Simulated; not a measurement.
Values are calculated unless marked as measured or tabulated.
Species: Cl7+. Configuration: [Ne].

Level of theory: non-relativistic Kohn-Sham, PBE, spin-unpolarised, spherical densities, point nucleus (a radial shooting solver on a logarithmic mesh with Libxc functionals).

Energy parts (hartree):
total: -444.96059
kinetic: 444.58473
electron-nucleus: -1006.13893
Hartree: 141.24415
exchange-correlation: -24.65054

Orbitals (lengths in bohr, moments of r in powers of bohr; r(max) is where P^2 peaks; r(90%) holds 90 % of the orbital's charge):
| orbital | occ. | eigenvalue (hartree) | <r> | r(90%) | r(max) | <1/r> |
|---|---|---|---|---|---|---|
| 1s | 2 | -105.8123 | 0.09138 | 0.163 | 0.05990 | 16.56 |
| 2s | 2 | -14.02407 | 0.4413 | 0.688 | 0.3618 | 3.320 |
| 2p | 6 | -11.87215 | 0.4006 | 0.662 | 0.3000 | 3.239 |

The highest occupied level is 2p at -323.06 eV. For comparison, the ionisation energy in NIST's Atomic Spectra Database is 348.31 eV (measured). In exact Kohn-Sham theory the highest level is minus the ionisation energy, but local and semilocal functionals leave it too shallow, through self-interaction and a potential that decays too fast; potentials with the right tail come closer. Virial ratio -V/T = 2.00085.

Timing: the run behind this took 0.08 s of wall time on one thread (processor not recorded).
